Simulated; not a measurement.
The numbers below are computed, except where a source is named.
Species: At0.7+. Configuration: [Ne] 3s2 3p(1/2: 2, 3/2: 3.3) 3d10 4s2 4p6 4d10 4f14 5s2 5p6 5d10 6s2 6p5 (fractional occupations, a model configuration). Code: a radial shooting solver on a logarithmic mesh with Libxc functionals. Model: Dirac Kohn-Sham, PBE, spin-unpolarised, spherical densities, finite nucleus; open shells fill j = l - 1/2 first; Fermi nuclear charge, rms radius 5.5391 fm.

Unscreened Slater integrals over Kohn-Sham orbitals (cm^-1). Large and small components are both included.

| integral | value |
|---|---|
| F0(6p3/2,6p3/2) | 78292 |
| F2(6p3/2,6p3/2) | 42279 |
| F0(6p3/2,6p1/2) | 82972 |
| G2(6p3/2,6p1/2) | 43131 |
| F0(6p3/2,6s1/2) | 88075 |
| G1(6p3/2,6s1/2) | 51391 |
| F0(6p3/2,5d5/2) | 97305 |
| F2(6p3/2,5d5/2) | 29327 |
| G1(6p3/2,5d5/2) | 9362.3 |
| G3(6p3/2,5d5/2) | 8459.7 |
| F0(6p1/2,6p1/2) | 88913 |
| F0(6p1/2,6s1/2) | 95639 |
| G1(6p1/2,6s1/2) | 64052 |
| F0(6p1/2,5d5/2) | 108670 |
| G3(6p1/2,5d5/2) | 13251 |
| F0(6s1/2,6s1/2) | 104580 |
| F0(6s1/2,5d5/2) | 123910 |
| G2(6s1/2,5d5/2) | 23926 |
| F0(5d5/2,5d5/2) | 178670 |
| F2(5d5/2,5d5/2) | 94190 |
| F4(5d5/2,5d5/2) | 63485 |

Cost: the calculation behind this took 0.16 s of wall time on one thread (processor not recorded).
